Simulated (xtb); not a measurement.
Here is a job for xtb.
```
$ xtb mol.xyz --gfn 0 --chrg 1 --uhf 1 --ohess --json

# file mol.xyz
3

Si     0.00086741     0.00347676     0.52936202
Cl     1.15075110     1.37504091    -0.22889922
Cl    -1.15146543    -1.37790412    -0.20704597
```

Task: What total energy at the end of the optimisation does GFN0-xTB in xtb give?

Result: -8.577085 Ha

Task: Give the zero-point energy at the level GFN0-xTB.

Result: 1.6 kcal/mol

Task: Estimate the harmonic frequencies (imaginary ones negative) that GFN0-xTB returns for this input.

Result: 142, 444, 565 cm⁻¹
